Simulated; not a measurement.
Cost and result for the atomization energy of C3H2F4 (`F/C=C/C(F)(F)F`) (9 atoms, 8 bonds).

```xyz
9

F    -1.964   -0.607    1.542
C    -0.967    0.039    0.953
C    -0.274   -0.508   -0.027
C     0.843    0.214   -0.688
F     1.996   -0.460   -0.568
F     1.041    1.437   -0.180
F     0.618    0.359   -2.002
H    -0.801    1.029    1.361
H    -0.490   -1.504   -0.391
```

The species carries charge 0 and has multiplicity 1. The geometry is a stationary point of PBE0-D4/def2-TZVP. Program: an electronic-structure code. Hardware: A = 2 threads of a server CPU on a shared host; B = 2 threads of an AMD EPYC 7R13 on a shared host and a share of an NVIDIA H100 80 GB. Times are those of one run each, without the atoms' runs, and a repeat can differ threefold. Electronic energies, without spin–orbit coupling; frozen cores. CCSD(T)/CBS adds CCSD(T) − MP2 in def2-TZVPP to the MP2 limit, and its time is that of the two runs behind it. T1 = 0.012. B3LYP takes the VWN-RPA correlation (the form of Gaussian; ORCA's B3LYP/G).

CCSD(T)/CBS is a level of theory with its own doubt, some kJ/mol a heavy atom from the limit and from the frozen cores, so smaller differences don't rank the functionals.

| level | functions | wall time |
| --- | --- | --- |
| BLYP-D4/def2-TZVPP [A] | 245 | 2.7 s |
| MP2/def2-QZVPP [B] | 459 | 2.9 s |
| revPBE-D4/def2-TZVPP [A] | 245 | 3.2 s |
| CAM-B3LYP-D4/def2-TZVPP [A] | 245 | 4.1 s |
| BHLYP-D4/def2-TZVPP [A] | 245 | 4.5 s |
| CCSD(T)/def2-TZVPP [B] | 245 | 4.6 s |
| PBE0-D4/def2-TZVPP [A] | 245 | 5.5 s |
| r2SCANh-D4/def2-TZVPP [A] | 245 | 6 s |
| B3LYP-D4/def2-TZVPP (with forces) [A] | 245 | 6 s |
| CCSD(T)/CBS(def2) | – | 7.5 s |
| PBE-QIDH/def2-TZVPP [A] | 245 | 8.5 s |
| ωB97M-V/def2-TZVPP (with forces) [A] | 245 | 14 s |
| CCSD(T)/def2-SVP [A] | 108 | 18 s |

(1) What atomization energy does each give, and how far from CCSD(T)/CBS? (Estimate.)

Results:

(1) The calculation gave: 
```
                                level  atomization (kJ/mol)  difference from CCSD(T)/CBS  per bond
               BLYP-D4/def2-TZVPP [A]                3841.7                         35.2       4.4
                   MP2/def2-QZVPP [B]                3925.4                        118.9      14.9
             revPBE-D4/def2-TZVPP [A]                3849.0                         42.5       5.3
          CAM-B3LYP-D4/def2-TZVPP [A]                3842.3                         35.8       4.5
              BHLYP-D4/def2-TZVPP [A]                3600.1                       -206.4     -25.8
               CCSD(T)/def2-TZVPP [B]                3702.8                       -103.7     -13.0
               PBE0-D4/def2-TZVPP [A]                3853.2                         46.7       5.8
            r2SCANh-D4/def2-TZVPP [A]                3799.3                         -7.2      -0.9
B3LYP-D4/def2-TZVPP (with forces) [A]                3795.9                        -10.6      -1.3
                    CCSD(T)/CBS(def2)                3806.5                          0.0       0.0
              PBE-QIDH/def2-TZVPP [A]                3799.5                         -7.0      -0.9
 ωB97M-V/def2-TZVPP (with forces) [A]                3832.6                         26.1       3.3
                 CCSD(T)/def2-SVP [A]                3642.6                       -163.9     -20.5
```

From r2SCAN to r2SCAN0 (25 % exact exchange), in def2-TZVPP and without D4, the atomization energy moves by −120.0 kJ/mol: exact exchange takes away binding that semilocal exchange gives to molecules. The D4 term adds +24.6 kJ/mol with B3LYP and +12.8 kJ/mol with PBE0; it sums over pairs of atoms, weighted by their polarisabilities, and B3LYP, whose exchange is more repulsive, gets the larger term. At CCSD(T), def2-SVP lies −163.9 kJ/mol from the extrapolated value and def2-TZVPP −103.7 kJ/mol: correlation converges slowly with the basis, and small sets miss more of it in the bonded molecule than in its fragments.
